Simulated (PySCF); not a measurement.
The PySCF input:
```python
from pyscf import gto, scf

mol = gto.M(
    atom='''
C     0.681378    1.872858    0.016450
C     0.625982    0.509039    0.003613
C    -0.527155   -0.342904   -0.002228
C    -0.546740   -1.686648   -0.014945
H    -0.390157    2.282348    0.022423
H     1.581379   -0.039362   -0.003452
H    -1.491252    0.172628    0.004542
H     0.366432   -2.267594   -0.022237
H    -1.467193   -2.262090   -0.018615
''',
    basis='3-21g',
    charge=-1,
    spin=0,
    verbose=4,
)

mf = scf.RHF(mol)
mf = mf.density_fit(auxbasis='def2-universal-jkfit')
mf.kernel()
mf.analyze()
```

Q: What number of basis functions does DF-HF/3-21G run with PySCF give?

A: 46

Q: Predict the HOMO-LUMO gap from DF-HF/3-21G.

A: 11.42 eV. The LUMO of this anion lies above zero, so it is unbound, and its energy is set by the small basis without diffuse functions. Diffuse functions would lower it and shrink the gap.

Q: Estimate the HOMO energy that DF-HF/3-21G returns for this input.

A: -1.94 eV

Q: What nuclear repulsion energy does DF-HF/3-21G give?

A: 96.2819 Eh

Q: What is the computed total energy (DF-HF/3-21G)?

A: -153.3714 Eh
